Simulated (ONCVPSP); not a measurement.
polonium (Po): ONCV pseudisation with PBE, scalar-relativistic reference atom.

ONCVPSP 4.0.1 input, shortened (lines: element, Z, core and valence counts, functional; n l f; lmax; l rc ep ncon nbas qcut; lloc lpopt rc5 dvloc0; l nproj debl; icmod fcfact rcfact), PBE, scalar-relativistic:

```
  Po 84.00   10    5        4      upf
    1    0    2.00
    2    0    2.00
    2    1    6.00
    3    0    2.00
    3    1    6.00
    3    2   10.00
    4    0    2.00
    4    1    6.00
    4    2   10.00
    4    3   14.00
    5    0    2.00
    5    1    6.00
    5    2   10.00
    6    0    2.00
    6    1    4.00
    2
    0    1.25    0.00    4    7    8.60
    1    1.25    0.00    3    6   13.70
    2    1.15    0.00    4    7    8.60
    2    5    1.15    0.00
    0    2    2.20
    1    3    2.40
    2    0    0.60
    3    2.50    1.80
```

Question: Does the generator finish with these settings?

Answer: Yes, a potential is produced and its reference levels are reproduced.

Question: Estimate the cutoffs (Ha) at which the residual kinetic energy of the hardest occupied pseudo-wave falls to 1 and 0.1 mHa per electron.

Answer: 54 Ha and 102 Ha.

Question: What does a ghost test show?

Answer: No bound ghost flagged; no localised positive-energy state flagged.

Question: Tests: 5s2 5p6 5d10 6s2 6p3; 5s2 5p6 5d10 6s2 6p2; 5s2 5p6 5d10 6s2 6p1; 5s2 5p6 5d10 6s0 6p6. Which has the largest error in its energy relative to the reference configuration, and how large is it?

Answer: 5s2 5p6 5d10 6s2 6p1, with -27 meV (all-electron minus pseudo) on +51.71 eV.

Timing: the ONCVPSP run behind this took 5.5 s on one thread (processor not recorded).
